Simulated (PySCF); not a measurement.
Calculated NMR parameters of CO[C@H](C)C(=O)OC(C)C

```yaml
Formula: C7H14O3
SMILES: CO[C@H](C)C(=O)OC(C)C
Point_group_of_the_computed_structure: C1
Degrees_of_unsaturation: 1
Carbon_signals: 7
Proton_signals: 6
```

Structure with atom numbers: `[CH3:1][O:2][C@H:3]([CH3:4])[C:5](=[O:6])[O:7][CH:8]([CH3:9])[CH3:10]`. Hydrogens are named by the atom that carries them.

PySCF 2.14 calculation with shieldings: GIAO PBE0/pcSseg-1 and geometry: GFN2-xTB; gas phase, no relativistic terms, single conformer, rapidly exchanging positions averaged.

Scale: ¹H (σ = 31.72 ppm), ¹³C (σ = 186.93 ppm) against TMS; ¹⁷O (σ = 336.08 ppm) against H2O (reference shieldings calculated alike).

| carbon | δC, type | δH (multiplicity) | HMBC from (2–3 bonds) | span of the C tensor (ppm) |
| --- | --- | --- | --- | --- |
| C1 | 59.0, CH3 | 3.64 (s) | H(C3) | 89 |
| C3 | 80.0, CH | 3.75 (q) | H(C1), H(C4) | 68 |
| C4 | 22.7, CH3 | 1.46 (d) | H(C3) | 44 |
| C5 | 179.2, C | – | H(C8), H(C3), H(C4) | 162 |
| C8 | 69.9, CH | 5.13 (m) | H(C10), H(C9) | 77 |
| C9 | 23.3, CH3 | 1.26 (d) | H(C8), H(C10) | 43 |
| C10 | 23.7, CH3 | 1.28 (d) | H(C8), H(C9) | 41 |

Other nuclei:
| atoms | nucleus | environment | δ (ppm) | σ (ppm) |
| --- | --- | --- | --- | --- |
| O6 | ¹⁷O | ester carbonyl oxygen | 427.9 | -91.9 |
| O7 | ¹⁷O | ester alkoxy oxygen | 232.9 | 103.2 |
| O2 | ¹⁷O | ether oxygen | 39.7 | 296.4 |

Carbon types of the structure: 1 × C, 2 × CH, 4 × CH3, which accounts for all hydrogens. δC 179.2: ester carbonyl carbon; lone-pair donation from the attached heteroatom keeps it upfield of a ketone carbonyl. δC 80.0: sp3 CH bonded to O, α to a carbonyl; pulled downfield by the heteroatom. δC 69.9: sp3 CH bonded to O; the inductive effect lowers its shielding. δC 23.7, 23.3, 22.7: methyl carbon; a saturated carbon with 1 carbon neighbour and no heteroatom attached. δH 5.13: hydrogen on an sp3 CH bonded to O; its carbon carries O, hence the downfield position.

Shifts are as computed. Against solution values, carbons near 30 ppm lie about +3 ppm off and those near 130 ppm about +5 ppm. Of 1211 compounds with measured shifts, 218 miss one by over three times the rms of a fit or turn the order of signals round; such compounds aren't used in these exercises. Unscaled 17O shifts of doubly bonded oxygen tend to come out too high, by tens of ppm or more. Experimental scales use liquid or dissolved standards, which lie at an offset from isolated H2O (liquid H2O: subtract about 36 ppm). Multiplicities follow the n + 1 count of equivalent neighbours, as no J values were calculated; m marks all less simple cases, F and P coupling included.

Time and hardware: the PBE0/pcSseg-1 NMR shielding run behind this (24 atoms in its input) took 2.7 min of wall time on one thread (processor not recorded).
